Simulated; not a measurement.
Relaxation path of [Al(OH)4]− (intended: SMILES [OH][Al-]([OH])([OH])[OH]) (every atom displaced at random, sigma 0.40 A). Level of theory: PBE0/def2-TZVPD, restricted.

SMILES: [OH][Al-]([OH])([OH])[OH]
```xyz
9

Al     0.3592    -0.1715     0.2749
O      1.0997    -0.3132    -0.7945
H      1.7129    -0.7596    -1.8557
O     -0.1205     0.2768     1.9069
H      1.1632     0.6239     2.2630
O     -0.0539     1.3417    -0.7151
H     -1.4388     0.8170    -1.1398
O     -1.4686     0.0645    -0.2861
H     -1.2531    -1.8795     0.3463
```
Charge -1, spin multiplicity 1.

Energy above the end point at the optimiser's evaluations (trial steps that it rejected included):

(evaluation, kcal/mol): (1, 430.22); (2, 239.16); (4, 179.71); (5, 167.90); (7, 103.31); (8, 73.33); (9, 61.41); (11, 33.67); (12, 18.26); (13, 9.18); (15, 3.05); (16, 2.76); (18, 2.49); (19, 21.75); (20, 2.11); (22, 1.75); (23, 1.79); (24, 1.74); (26, 1.93); (27, 1.62); (29, 1.58); (30, 1.55); (31, 1.45); (33, 3.39); (34, 1.03); (35, 1.00); (37, 0.07); (38, 0.01); (40, 0.00); (41, 0.00)

Distances along the way (Å):

| evaluation | O8–H9 | O6–H7 | Al1–O2 |
|---|---|---|---|
| 1 | 2.06 | 1.54 | 1.31 |
| 9 | 0.85 | 1.32 | 1.75 |
| 17 | 0.96 | 0.95 | 1.78 |
| 25 | 0.96 | 0.96 | 1.77 |
| 33 | 0.99 | 0.98 | 1.78 |
| 41 | 0.96 | 0.96 | 1.77 |

Outcome: the intended bonds are there; minimum (S4).
